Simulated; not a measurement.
Input:

Input:
```yaml
crystal:
  periodic: [false, false, false]
  atoms:
    - {symbol: Br, position_ang: [-0.00000000, -0.00000000, -1.72518901]}
    - {symbol: H, position_ang: [0.00000000, 0.00000000, 0.00000000]}
    - {symbol: Br, position_ang: [0.00000000, 0.00000000, 1.72518901]}
basis:
  gaussian:
    orbitals: aug-cc-pVDZ
total_charge: -1
magnetization: {spin_polarized: false}
correlation: {method: ccsd_t, electrons: outside_noble_gas}
output: {forces: true}
```

Task: What final total energy does it print?

Result: -5145.76535 Eh (CCSD(T)/aug-cc-pVDZ). The basis has 81 functions.

It need not be the lowest isomer of its formula.
